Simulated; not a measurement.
Relaxation path of C2H6Ge2 (drawn as [H][Ge@SP1]1=[GeH][CH]1C). Level of theory: B3LYP (VWN5)-D3(BJ)/def2-TZVP, restricted.

```xyz
10

C     -1.1819    -0.6431    -0.1674
Ge     0.6318     1.6145     0.1058
Ge     1.7445    -0.2947    -0.0578
C      0.0470    -0.1865     0.5986
H     -0.9728    -0.5955    -1.2592
H     -1.9929     0.0686     0.1056
H     -1.4694    -1.6821     0.1366
H      0.2601     3.0188    -0.6894
H      3.0847    -1.0403    -0.4805
H     -0.1512    -0.2596     1.7077
```
Charge 0, spin multiplicity 1.

Energy above the end point at the optimiser's evaluations (trial steps that it rejected included):

(evaluation, kcal/mol): (1, 49.59); (5, 13.94); (9, 5.87); (14, 4.78); (18, 4.40); (22, 3.25); (26, 1.97); (30, 1.29); (34, 0.99); (39, 1.29); (43, 0.06); (47, 0.00)

Distances along the way (Å):

| evaluation | Ge3–C4 |
|---|---|
| 1 | 1.82 |
| 10 | 2.21 |
| 19 | 2.49 |
| 28 | 2.97 |
| 37 | 3.57 |
| 47 | 3.73 |

Outcome: it rearranges (lost Ge3–C4); minimum (Cs). On the way the run lingered on a plateau 4.82 kcal/mol above its end. Another start of this set ends 13.1 kcal/mol lower at this level (bonds 1 C–C, 2 C–Ge, 3 C–H, 1 Ge–Ge, 3 Ge–H; C1).
